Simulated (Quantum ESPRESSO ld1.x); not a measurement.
The mean radii <r> (bohr) of the occupied orbitals of an atom or ion are listed with their occupations. All-electron calculation, scalar-relativistic Kohn-Sham, revPBE, spin-unpolarised, spherical densities, point nucleus. Program: ld1.x of Quantum ESPRESSO 7.5.

| orbital | occ. | <r> |
|---|---|---|
| 1s | 2 | 0.01236 |
| 2s | 2 | 0.05188 |
| 2p | 6 | 0.04935 |
| 3s | 2 | 0.1340 |
| 3p | 6 | 0.1399 |
| 3d | 10 | 0.1276 |
| 4s | 2 | 0.2869 |
| 4p | 6 | 0.3113 |
| 4d | 10 | 0.3202 |
| 4f | 14 | 0.3078 |
| 5s | 2 | 0.5563 |
| 5p | 6 | 0.6095 |

Name the element and its charge.

Answer. Z = 98, californium, charge +30: Cf30+ in [Xe] 4f14. The 1s radius gives Z: for a bare nucleus <r> = (2 gamma + 1)/(2Z) with gamma = sqrt(1 - (Z/c)^2), 0.01223 bohr for Z = 98, and screening makes it slightly larger (0.01236 here). The occupations add up to 68, and the charge is Z minus that.

The calculation behind this needed 0.7 s of wall time on one thread of Intel Xeon at 2.6 GHz. The host was shared, so the time is rough.
